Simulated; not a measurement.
Saddle point of CH5BrOSi, singlet (CH₅BrOSi ([CH3][SiH]([OH])[Br]) → CH₄OSi ([CH3][SiH][O]) + HBr; bonds formed: Br2–H4; bonds broken: Si1–Br2, O3–H4), PBE0-D4/def2-TZVP structure:

```xyz
9
angstrom
Si -0.6527 0.7356 0.0913
Br 1.1419 -0.9125 -2.3358
O -0.2706 1.3681 -1.2766
H 0.3700 0.6229 -1.8410
H -1.8290 1.3522 0.7382
C 0.1980 -0.5792 1.0238
H 1.1971 -0.7438 0.6183
H -0.3656 -1.5099 0.8918
H 0.2109 -0.3334 2.0901
```

Energies are electronic, without zero-point energy. Barriers and step energies count from the start structure reached by relaxing down the imaginary mode; all methods use the PBE0-D4 structures, on which another method's saddle can fall below an end. Program: an electronic-structure code. Basis: def2-TZVPP, with def2-QZVPP for the basis limit. Cores are frozen in the correlated methods. Filled d shells of the heavier atoms are correlated. The def2 sets are not built for correlating such inner shells, so the correlated values are less sure here. B3LYP uses VWN-RPA correlation. Extrapolation: Hartree–Fock as exp(−7.88 √X), correlation as X^−2.97.

| method | barrier (kcal/mol) | step energy (kcal/mol) |
| --- | --- | --- |
| SPW92 | 54.89 | 55.08 |
| PBE-D4 | 55.92 | 54.14 |
| BLYP-D4 | 53.43 | 50.69 |
| r2SCAN-D4 | 59.86 | 58.76 |
| B97M-V | 61.74 | 59.46 |
| PBE0-D4 | 61.46 | 60.61 |
| B3LYP-D4 | 58.34 | 56.46 |
| r2SCAN0-D4 | ? | 63.16 |
| BHLYP-D4 | 63.99 | 63.42 |
| CAM-B3LYP-D4 | 60.49 | 58.74 |
| wB97X-V | 63.30 | 61.76 |
| wB97M-V | 62.13 | 61.08 |
| B2PLYP | ? | 57.49 |
| PBE-QIDH | 64.55 | 63.31 |
| RPA on PBE | 62.77 | 57.89 |
| HF | 69.65 | 69.68 |
| MP2 | ? | 59.58 |
| CCSD | 65.10 | 62.45 |
| CCSD(T) | 63.37 | 60.30 |

(1) Fill in the withheld barriers. (To be estimated.)

No T1 diagnostic of these runs exceeds 0.015.

Results:

(1) By the calculation: B2PLYP 60.26; MP2 62.70; r2SCAN0-D4 63.41 kcal/mol. Each is the energy of the saddle less that of the start structure, by the same method.

For comparison, the barrier by CCSD(T) at an estimated basis limit (MP2 extrapolated from triple and quadruple zeta, plus CCSD(T) − MP2 in triple zeta) is 63.61 kcal/mol.

Labels in which every atom is bracketed show which atoms are joined, not bond orders.

For scale, one of the runs: CCSD(T)/def2-TZVPP, 222 basis functions, launched by `dft run in.yaml --threads 4 --pin off --events-out ev --progress --plain --max-ram 9574MiB`. Hardware: 4 CPU threads of an Arm Neoverse V1, shared host. Wall time 2.2 min; peak host memory 3.5 GiB.
